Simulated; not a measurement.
Species: neutral berkelium. Configuration: [Hg] 5f9 6p5 7s2 7p1 (not the ground configuration).

All-electron calculation, Dirac Kohn-Sham, PBE, spin-unpolarised, spherical densities, finite nucleus; open shells fill j = l - 1/2 first; Fermi nuclear charge, rms radius 5.82 fm (estimated from 0.836 A^(1/3) + 0.57 fm). Program: a radial shooting solver on a logarithmic mesh with Libxc functionals.

Energy parts (eV):
total: -876163.67
kinetic: 1104743.46
electron-nucleus: -2290591.57
Hartree: 324066.76
exchange-correlation: -14382.32

Orbitals (lengths in bohr, moments of r in powers of bohr; r(90%) holds 90 % of the orbital's charge):
| orbital | occ. | eigenvalue (eV) | <r> | <r^2> | r(90%) | <1/r> | small-component weight |
|---|---|---|---|---|---|---|---|
| 1s1/2 | 2 | -131703.1 | 0.01261 | 0.0002249 | 0.0235 | 135.0 | 1.44e-01 |
| 2s1/2 | 2 | -25108.11 | 0.05203 | 0.003282 | 0.0827 | 34.58 | 3.44e-02 |
| 2p1/2 | 2 | -24288.57 | 0.04177 | 0.002229 | 0.0712 | 34.60 | 3.46e-02 |
| 2p3/2 | 4 | -19292.43 | 0.05270 | 0.003388 | 0.0857 | 24.24 | 2.86e-02 |
| 3s1/2 | 2 | -6446.700 | 0.1358 | 0.02127 | 0.201 | 12.50 | 1.19e-02 |
| 3p1/2 | 2 | -6065.276 | 0.1271 | 0.01897 | 0.193 | 12.43 | 1.19e-02 |
| 3p3/2 | 4 | -4898.184 | 0.1467 | 0.02503 | 0.220 | 9.677 | 1.01e-02 |
| 3d3/2 | 4 | -4293.032 | 0.1260 | 0.01865 | 0.196 | 9.582 | 9.99e-03 |
| 3d5/2 | 6 | -4063.674 | 0.1317 | 0.02024 | 0.203 | 9.059 | 9.56e-03 |
| 4s1/2 | 2 | -1694.475 | 0.2937 | 0.09752 | 0.421 | 5.367 | 4.41e-03 |
| 4p1/2 | 2 | -1518.217 | 0.2909 | 0.09651 | 0.422 | 5.261 | 4.31e-03 |
| 4p3/2 | 4 | -1205.888 | 0.3287 | 0.1228 | 0.474 | 4.319 | 3.62e-03 |
| 4d3/2 | 4 | -925.6226 | 0.3234 | 0.1205 | 0.478 | 4.144 | 3.41e-03 |
| 4d5/2 | 6 | -869.2796 | 0.3344 | 0.1286 | 0.494 | 3.960 | 3.25e-03 |
| 4f5/2 | 6 | -500.1321 | 0.3190 | 0.1186 | 0.491 | 3.713 | 2.91e-03 |
| 4f7/2 | 8 | -484.8044 | 0.3243 | 0.1224 | 0.499 | 3.643 | 2.84e-03 |
| 5s1/2 | 2 | -386.8245 | 0.6022 | 0.4057 | 0.849 | 2.419 | 1.49e-03 |
| 5p1/2 | 2 | -315.4092 | 0.6222 | 0.4350 | 0.885 | 2.308 | 1.39e-03 |
| 5p3/2 | 4 | -236.9735 | 0.7026 | 0.5542 | 0.999 | 1.950 | 1.14e-03 |
| 5d3/2 | 4 | -132.0985 | 0.7748 | 0.6820 | 1.13 | 1.730 | 9.29e-04 |
| 5d5/2 | 6 | -120.4380 | 0.8027 | 0.7321 | 1.17 | 1.657 | 8.74e-04 |
| 5f5/2 | 6 | -8.5862 | 1.196 | 1.769 | 1.93 | 1.124 | 4.35e-04 |
| 5f7/2 | 3 | -7.1025 | 1.239 | 1.914 | 2.01 | 1.089 | 4.12e-04 |
| 6s1/2 | 2 | -58.4265 | 1.328 | 1.970 | 1.89 | 1.011 | 3.60e-04 |
| 6p1/2 | 2 | -37.3639 | 1.478 | 2.459 | 2.13 | 0.8969 | 2.88e-04 |
| 6p3/2 | 3 | -24.9258 | 1.736 | 3.402 | 2.52 | 0.7433 | 2.08e-04 |
| 7s1/2 | 2 | -5.5908 | 3.660 | 15.13 | 5.34 | 0.3430 | 4.42e-05 |
| 7p1/2 | 1 | -2.3523 | 4.763 | 25.99 | 7.13 | 0.2618 | 2.46e-05 |
| 7p3/2 | 0 | -1.5065 | 5.721 | 37.58 | 8.60 | 0.2173 | 1.72e-05 |

The highest occupied level is 7p1/2 at -2.352 eV. The electron density at the nucleus is 9.453e+06 e/bohr^3.

The calculation behind this took 0.19 s (wall time) on one thread (processor not recorded).
